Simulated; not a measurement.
Isoelectronic series with 67 electrons, all held in the configuration [Xe] 4f11 6s2, which need not be the ground one along the series. All-electron calculation, Dirac Kohn-Sham, LDA (Slater exchange, Perdew-Wang correlation), spin-unpolarised, spherical densities, point nucleus; open shells fill j = l - 1/2 first. Program: a radial shooting solver on a logarithmic mesh with Libxc functionals. Total energies (hartree) and mean radii <r> (bohr):

| ion | E (hartree) | 4f7/2 | 4f5/2 |
|---|---|---|---|
| Ho | -12620.4083 | 0.8693 | 0.8454 |
| Er+ | -13091.1030 | 0.7796 | 0.7658 |
| Tm2+ | -13572.3508 | 0.7212 | 0.7105 |
| Yb3+ | -14064.1927 | 0.6762 | 0.6671 |
| Lu4+ | -14566.6911 | 0.6392 | 0.6312 |
| Hf5+ | -15079.9205 | 0.6078 | 0.6005 |
| Ta6+ | -15603.9652 | 0.5805 | 0.5738 |
| W7+ | -16138.9171 | 0.5564 | 0.5501 |
| Re8+ | -16684.8749 | 0.5349 | 0.5289 |
| Os9+ | -17241.9442 | 0.5154 | 0.5096 |
| Ir10+ | -17810.2365 | 0.4977 | 0.4921 |
| Pt11+ | -18389.8700 | 0.4814 | 0.4760 |
| Au12+ | -18980.9688 | 0.4664 | 0.4612 |
| Hg13+ | -19583.6636 | 0.4525 | 0.4474 |
| Tl14+ | -20198.0916 | 0.4396 | 0.4346 |
| Pb15+ | -20824.3968 | 0.4275 | 0.4226 |
| Bi16+ | -21462.7305 | 0.4162 | 0.4113 |
| Po17+ | -22113.2512 | 0.4055 | 0.4007 |
| At18+ | -22776.1253 | 0.3955 | 0.3907 |
| Rn19+ | -23451.5275 | 0.3860 | 0.3813 |
| Fr20+ | -24139.6413 | 0.3770 | 0.3724 |
| Ra21+ | -24840.6591 | 0.3685 | 0.3639 |
| Ac22+ | -25554.7836 | 0.3604 | 0.3558 |
| Th23+ | -26282.2277 | 0.3527 | 0.3481 |

Timing: 24 timed runs behind this took 0.16 to 0.22 s of wall time each (median 0.17 s), on one thread (processor not recorded).
